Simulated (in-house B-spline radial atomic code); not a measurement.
Whole-atom quantities along the 50-electron series, configuration [Kr] 4d10 4f4. Computed with a B-spline radial code for spherical atoms: non-relativistic Hartree-Fock, average of the configuration, point nuclei.

For ions that NIST doesn't list, the configuration is carried over from the isoelectronic series.

This level leaves out relativity, spin-orbit splitting included, which matters for heavy ions.

```csv
ion,Z,E/Z² (Eh),Σ<r²> (bohr²),n(0)/Z³ (bohr⁻³),Lamb diamagnetic shielding (ppm),repulsion over attraction
Am45+,95,-2.9293,2.9512,0.72214,11008.1,0.10254
Cm46+,96,?,?,?,?,?
Bk47+,97,?,?,?,?,?
Cf48+,98,-2.9499,2.707,0.72287,11401.2,0.099842
Es49+,99,-2.9565,2.6324,0.72311,11532.2,0.09897
Fm50+,100,-2.963,2.5609,0.72335,11663.2,0.098112
Md51+,101,-2.9694,2.4924,0.72357,11794.2,0.097269
No52+,102,?,?,?,?,?
Lr53+,103,-2.9818,2.3634,0.72402,12056.2,0.095621
Rf54+,104,-2.9879,2.3027,0.72424,12187.2,0.094817
```

Q: Fill in the row of Cm46+.

A: E/Z² (Eh): -2.9363; Σ<r²> (bohr²): 2.8661; n(0)/Z³ (bohr⁻³): 0.72239; Lamb diamagnetic shielding (ppm): 11139.2; repulsion over attraction: 0.10163.

Q: Fill in the row of Bk47+.

A: E/Z² (Eh): -2.9431; Σ<r²> (bohr²): 2.7848; n(0)/Z³ (bohr⁻³): 0.72263; Lamb diamagnetic shielding (ppm): 11270.2; repulsion over attraction: 0.10073.

Q: Fill in the row of No52+.

A: E/Z² (Eh): -2.9757; Σ<r²> (bohr²): 2.4266; n(0)/Z³ (bohr⁻³): 0.7238; Lamb diamagnetic shielding (ppm): 11925.2; repulsion over attraction: 0.096438.

Q: With what power of Z does the column «Σ<r²> (bohr²)» change over this range?

A: A fit of the logarithm of its size against log Z from Z = 95 to 104 has slope -2.74. Unscreened non-relativistic hydrogenic orbitals would give -2.

Cost: 10 timed runs behind this took 0.05 to 0.18 s of wall time each (median 0.05 s), on one thread (processor not recorded).
